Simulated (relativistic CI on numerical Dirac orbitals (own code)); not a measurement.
# Energy levels of Mt⁵⁷⁺

Computed by Dirac-Coulomb-Breit CI, orbitals from a KLI potential per configuration, model QED (radiative potential, 1s self-energy scaled to tabulated hydrogen-like ionisation energies), unscaled Slater integrals (own radial code, finite nucleus).

Configuration list (outside the closed core [Ar] 3d10): 4s2.4p6.4d10.4f6, 4s2.4p6.4d9.4f7, 4s2.4p6.4d10.4f5.5s, 4s2.4p5.4d10.4f7, 4s2.4p6.4d10.4f4.5s2, 4s2.4p6.4d10.4f5.5p, 4s.4p6.4d10.4f7, 4p6.4d10.4f8, 4s2.4p6.4d10.4f5.6s, 4s2.4p5.4d10.4f5.5s2, 4s2.4p6.4d10.4f5.7s. Levels of other configurations are missing.

```tsv
No.	Configuration	Term	J	E (eV)	%	Next component (%)	Lifetime (s)	jj configuration (%)
41	4s2.4p6.4d10.4f6	3G	5	94.846	27	16 1H	1.16e-05	4f5/2^4 4f7/2^2 (95)
42	4s2.4p6.4d10.4f6	3K	6	96.546	27	22 3I	1.79e-05	4f5/2^4 4f7/2^2 (89)
43	4s2.4p6.4d10.4f6	3P	1	98.205	36	27 3D	1.77e-05	4f5/2^4 4f7/2^2 (87)
44	4s2.4p6.4d10.4f6	3F	2	99.621	30	19 3D	2.04e-05	4f5/2^4 4f7/2^2 (89)
45	4s2.4p6.4d10.4f6	3F	3	103.453	25	21 3D	1.15e-05	4f5/2^4 4f7/2^2 (86)
46	4s2.4p6.4d10.4f6	7F	3	104.828	24	20 3F	7.36e-07	4f5/2^3 4f7/2^3 (89)
47	4s2.4p6.4d10.4f6	7F	1	105.075	36	23 3P	5.40e-07	4f5/2^3 4f7/2^3 (91)
48	4s2.4p6.4d10.4f6	7F	6	105.259	29	23 5L	9.16e-07	4f5/2^3 4f7/2^3 (90)
49	4s2.4p6.4d10.4f6	3H	4	105.661	34	18 1G	9.40e-06	4f5/2^4 4f7/2^2 (77)
50	4s2.4p6.4d10.4f6	7F	4	107.309	33	20 3H	1.05e-06	4f5/2^3 4f7/2^3 (81)
51	4s2.4p6.4d10.4f6	7F	5	108.020	35	15 3I	1.09e-06	4f5/2^3 4f7/2^3 (86)
52	4s2.4p6.4d10.4f6	3O	10	109.294	40	37 5L	2.25e-06	4f5/2^3 4f7/2^3 (98)
53	4s2.4p6.4d10.4f6	5L	7	109.333	34	28 5H	1.40e-06	4f5/2^3 4f7/2^3 (96)
54	4s2.4p6.4d10.4f6	7F	2	109.691	23	21 5G	8.78e-07	4f5/2^3 4f7/2^3 (88)
55	4s2.4p6.4d10.4f6	3H	6	109.744	35	32 5G	1.30e-05	4f5/2^4 4f7/2^2 (87)
56	4s2.4p6.4d10.4f6	5L	8	110.397	47	21 3K	1.65e-06	4f5/2^3 4f7/2^3 (95)
57	4s2.4p6.4d10.4f6	5L	9	110.862	46	26 3M	2.93e-06	4f5/2^3 4f7/2^3 (95)
58	4s2.4p6.4d10.4f6	3F	2	111.069	30	21 1D	6.21e-06	4f5/2^4 4f7/2^2 (75)
59	4s2.4p6.4d10.4f6	5D	3	111.997	31	30 5H	1.21e-06	4f5/2^3 4f7/2^3 (94)
60	4s2.4p6.4d10.4f6	3O	11	112.291	62	38 3N	5.22e-06	4f5/2^3 4f7/2^3 (100)
61	4s2.4p6.4d10.4f6	3F	4	112.593	37	16 3G	6.37e-06	4f5/2^4 4f7/2^2 (76)
62	4s2.4p6.4d10.4f6	1Q	12	112.983	51	49 3O	1.93e-01	4f5/2^3 4f7/2^3 (100)
63	4s2.4p6.4d10.4f6	5H	6	113.299	28	23 5I	1.62e-06	4f5/2^3 4f7/2^3 (94)
64	4s2.4p6.4d10.4f6	3I	5	113.365	25	18 5F	1.11e-06	4f5/2^3 4f7/2^3 (95)
65	4s2.4p6.4d10.4f6	5I	4	113.499	24	20 3F	1.51e-06	4f5/2^3 4f7/2^3 (83)
66	4s2.4p6.4d10.4f6	5H	5	113.794	29	23 3H	1.46e-06	4f5/2^3 4f7/2^3 (98)
67	4s2.4p6.4d10.4f6	3P	0	114.293	35	24 5D	1.05e-06	4f5/2^3 4f7/2^3 (79)
68	4s2.4p6.4d10.4f6	3M	8	114.526	33	30 3K	2.50e-06	4f5/2^3 4f7/2^3 (95)
69	4s2.4p6.4d10.4f6	3K	7	114.948	42	25 5I	2.45e-06	4f5/2^3 4f7/2^3 (99)
70	4s2.4p6.4d10.4f6	3N	9	115.092	31	30 5K	1.83e-06	4f5/2^3 4f7/2^3 (99)
```

Energies count from the lowest computed level; lifetimes are radiative, by E1, M1, E2, M2 decay to levels of this space only. Filled j subshells are mostly left out of the jj labels.

The mean weight of the leading LS term, summed over parents, in these 30 levels is 34 %, and that of the leading jj configuration (from the same eigenvectors) 90 %, so jj coupling describes them better and the LS labels are nominal.

At this charge energies of transitions that change n are usually good to better than 1 %, and those within a shell (Δn = 0) to a few per cent.

LS names give the leading component of a level, which can be under half, so a name can repeat, a term be missing and a line seem to break the LS rules.

Run time: the calculation behind this took 17 s of wall time on one thread (processor not recorded).
